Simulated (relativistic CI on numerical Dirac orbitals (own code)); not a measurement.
## Inner-shell lines of Tl LVII

These numbers are calculated, not measured: Dirac-Coulomb-Breit CI, orbitals from a KLI potential per configuration, model QED, valence Slater integrals scaled by 0.9 (own radial code, finite nucleus).

Configurations in the expansion (outside the closed core 2s2 2p6 3s2 3p6): 1s2 3d7, 1s 3d7 4p. Levels of other configurations are missing.

The table holds the strongest lines. The upper levels have an inner-shell vacancy. Auger decay, open to those above the ionisation limit, is not computed, and radiative decays to configurations outside the model are missing too. Absolute energies can be off by a few tenths of a per cent, and at this charge the scaling can make term splittings too narrow, so close lines can change order. LS names give the leading component, which can be well under half, for lower levels too. Brackets number the levels in order of energy.

```tsv
λ (Å)	Upper	Lower	A (s⁻¹)	gA (s⁻¹)
0.144641	1s 3d7 4p 4G°_11/2 [20]	1s2 3d7 4F_9/2 [1]	1.06e+15	1.27e+16
0.144633	1s 3d7 4p 2I°_13/2 [41]	1s2 3d7 2H_11/2 [8]	1.09e+15	1.52e+16
0.144632	1s 3d7 4p 4G°_11/2 [35]	1s2 3d7 4F_9/2 [5]	1.04e+15	1.25e+16
0.144631	1s 3d7 4p 2G°_9/2 [55]	1s2 3d7 2F_7/2 [10]	1.04e+15	1.04e+16
0.144631	1s 3d7 4p 4G°_9/2 [32]	1s2 3d7 4F_7/2 [4]	9.88e+14	9.88e+15
0.144627	1s 3d7 4p 4G°_11/2 [47]	1s2 3d7 2H_11/2 [8]	7.86e+14	9.43e+15
0.144623	1s 3d7 4p 2H°_11/2 [93]	1s2 3d7 2H_9/2 [15]	1.08e+15	1.30e+16
0.144619	1s 3d7 4p 2G°_9/2 [53]	1s2 3d7 2H_11/2 [8]	1.04e+15	1.04e+16
0.144321	1s 3d7 4p 4G°_11/2 [71]	1s2 3d7 4F_9/2 [1]	2.15e+15	2.58e+16
0.144319	1s 3d7 4p 2D°_5/2 [79]	1s2 3d7 2P_3/2 [2]	2.00e+15	1.20e+16
0.144319	1s 3d7 4p 2F°_7/2 [86]	1s2 3d7 2D_5/2 [3]	2.28e+15	1.82e+16
0.144319	1s 3d7 4p 4F°_9/2 [72]	1s2 3d7 4F_9/2 [1]	2.28e+15	2.28e+16
0.144316	1s 3d7 4p 2D°_5/2 [87]	1s2 3d7 2D_5/2 [3]	1.86e+15	1.11e+16
0.144315	1s 3d7 4p 2G°_9/2 [140]	1s2 3d7 2H_11/2 [8]	1.08e+15	1.08e+16
0.144314	1s 3d7 4p 2F°_7/2 [74]	1s2 3d7 4F_9/2 [1]	1.45e+15	1.16e+16
0.144311	1s 3d7 4p 4F°_7/2 [118]	1s2 3d7 4F_7/2 [4]	2.04e+15	1.63e+16
0.144311	1s 3d7 4p 4D°_7/2 [145]	1s2 3d7 4P_5/2 [7]	1.60e+15	1.28e+16
0.14431	1s 3d7 4p 4G°_9/2 [119]	1s2 3d7 4F_7/2 [4]	1.92e+15	1.92e+16
0.14431	1s 3d7 4p 2I°_13/2 [147]	1s2 3d7 2H_11/2 [8]	2.14e+15	3.00e+16
0.14431	1s 3d7 4p 4G°_11/2 [127]	1s2 3d7 4F_9/2 [5]	2.12e+15	2.54e+16
0.144307	1s 3d7 4p 2G°_9/2 [133]	1s2 3d7 4F_9/2 [5]	1.68e+15	1.68e+16
0.144307	1s 3d7 4p 2F°_5/2 [177]	1s2 3d7 2D_3/2 [12]	2.09e+15	1.25e+16
0.144306	1s 3d7 4p 2F°_7/2 [170]	1s2 3d7 2F_5/2 [11]	1.69e+15	1.35e+16
0.144305	1s 3d7 4p 2G°_9/2 [165]	1s2 3d7 2F_7/2 [10]	1.58e+15	1.58e+16
0.144305	1s 3d7 4p 4P°_5/2 [151]	1s2 3d7 4P_5/2 [7]	1.85e+15	1.11e+16
0.144303	1s 3d7 4p 2H°_11/2 [157]	1s2 3d7 2H_11/2 [8]	1.63e+15	1.96e+16
0.144302	1s 3d7 4p 4F°_5/2 [186]	1s2 3d7 4F_5/2 [13]	1.88e+15	1.13e+16
0.144302	1s 3d7 4p 2G°_9/2 [211]	1s2 3d7 2G_7/2 [17]	9.99e+14	9.99e+15
0.144298	1s 3d7 4p 2I°_11/2 [208]	1s2 3d7 2H_9/2 [15]	2.08e+15	2.50e+16
0.144298	1s 3d7 4p 4D°_7/2 [224]	1s2 3d7 2D_5/2 [18]	1.23e+15	9.87e+15
0.144297	1s 3d7 4p 4G°_7/2 [193]	1s2 3d7 4F_5/2 [13]	1.41e+15	1.13e+16
0.144297	1s 3d7 4p 2G°_7/2 [215]	1s2 3d7 2G_7/2 [17]	1.78e+15	1.42e+16
0.144294	1s 3d7 4p 2H°_9/2 [217]	1s2 3d7 2G_7/2 [17]	1.02e+15	1.02e+16
0.144291	1s 3d7 4p 2D°_5/2 [225]	1s2 3d7 2D_5/2 [18]	1.90e+15	1.14e+16
0.144285	1s 3d7 4p 2F°_5/2 [232]	1s2 3d7 2D_3/2 [19]	2.05e+15	1.23e+16
```

The run behind this took 0.19 s of wall time on one thread (processor not recorded).
